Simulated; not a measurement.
cis-Hf(THF)2F4 (C₈H₁₆F₄HfO₂). Charge 0, multiplicity 1. Geometry r2SCAN-D4/def2-SVP.

```xyz
31

C    -2.4471    0.8644    0.6791
C    -3.3879    0.0725    1.5697
C    -2.6217    0.0479    2.8931
C    -1.1914   -0.1722    2.4303
C     2.3108   -1.1236   -0.7434
C     2.4868   -1.8822   -2.0468
C     2.2694   -0.7795   -3.0841
C     1.1156    0.0036   -2.4809
F     2.3951    2.4117   -0.2836
F     0.2492    2.9480    1.6974
F     1.5389    0.2374    1.6231
F    -0.4667    1.9327   -1.0502
Hf    0.7866    1.5933    0.4208
O    -1.1170    0.4903    1.1357
O     1.2954   -0.1249   -1.0416
H    -2.5091    0.6356   -0.3921
H    -2.5640    1.9527    0.8141
H    -4.3814    0.5391    1.6447
H    -3.5192   -0.9513    1.1799
H    -2.7115    1.0206    3.4043
H    -2.9614   -0.7359    3.5861
H    -0.4241    0.2634    3.0827
H    -0.9575   -1.2386    2.2756
H     1.9527   -1.7212    0.1041
H     3.2319   -0.5987   -0.4398
H     3.4729   -2.3649   -2.1176
H     1.7149   -2.6642   -2.1464
H     3.1659   -0.1420   -3.1570
H     2.0359   -1.1585   -4.0900
H     1.1045    1.0721   -2.7309
H     0.1334   -0.4275   -2.7362
```

In the def2 sets Hf takes a core potential; there is no spin–orbit coupling. Single mean-field runs in def2-TZVP are fitted with def2-universal-jkfit.

(1) Estimate the orbital energies around the gap (eV) with PBE-D4/def2-SVP, PBE-D4/def2-TZVP, r2SCAN-D4/def2-TZVP, PBE0-D4/def2-SVP, PBE0-D4/def2-TZVP.

Results:

(1) 
| orbital | PBE-D4/def2-SVP | PBE-D4/def2-TZVP | r2SCAN-D4/def2-TZVP | PBE0-D4/def2-SVP | PBE0-D4/def2-TZVP |
| --- | --- | --- | --- | --- | --- |
| HOMO−13 | -8.83 | -8.95 | -9.37 | -10.64 | -10.64 |
| HOMO−12 | -8.71 | -8.79 | -9.18 | -10.48 | -10.48 |
| HOMO−11 | -8.54 | -8.64 | -9.03 | -10.31 | -10.36 |
| HOMO−10 | -8.51 | -8.63 | -9.02 | -10.24 | -10.31 |
| HOMO−9 | -8.43 | -8.49 | -8.86 | -10.13 | -10.23 |
| HOMO−8 | -8.37 | -8.41 | -8.75 | -10.04 | -10.16 |
| HOMO−7 | -8.07 | -8.31 | -8.74 | -10.03 | -10.15 |
| HOMO−6 | -8.01 | -8.22 | -8.68 | -9.96 | -10.07 |
| HOMO−5 | -8.00 | -8.20 | -8.65 | -9.94 | -10.02 |
| HOMO−4 | -7.94 | -8.15 | -8.61 | -9.90 | -9.97 |
| HOMO−3 | -7.90 | -8.11 | -8.56 | -9.82 | -9.84 |
| HOMO−2 | -7.85 | -8.05 | -8.50 | -9.82 | -9.84 |
| HOMO−1 | -6.74 | -6.81 | -7.17 | -8.44 | -8.45 |
| HOMO | -6.62 | -6.69 | -7.05 | -8.32 | -8.33 |
| LUMO | -0.19 | -0.39 | -0.01 | 0.68 | 0.43 |
| LUMO+1 | 0.16 | -0.08 | 0.32 | 1.04 | 0.84 |
| LUMO+2 | 0.21 | 0.09 | 0.43 | 1.12 | 0.98 |
| LUMO+3 | 0.50 | 0.18 | 0.74 | 1.32 | 1.09 |
| LUMO+4 | 0.62 | 0.48 | 0.91 | 1.47 | 1.38 |
| LUMO+5 | 0.67 | 0.56 | 1.19 | 1.54 | 1.45 |

Wall time of the runs with 31 atoms in the input: PBE-D4/def2-SVP single point, 4.2 s; PBE0-D4/def2-TZVP single point, 5.5 s; r2SCAN-D4/def2-TZVP single point, 6 s; PBE-D4/def2-TZVP single point, 6.5 s; PBE0-D4/def2-SVP single point, 7 s. They ran on one NVIDIA H100 GPU, with 2 threads of AMD EPYC 7R13. Launch command: `dft run in.yaml --threads 2 --pin off --events-out ev --progress --plain --max-ram 22528MiB --backend cuda --devices 0, --max-vram 18GiB`. Each time covers all that its run computed. The hosts and some GPUs were shared, and the program was a development build.
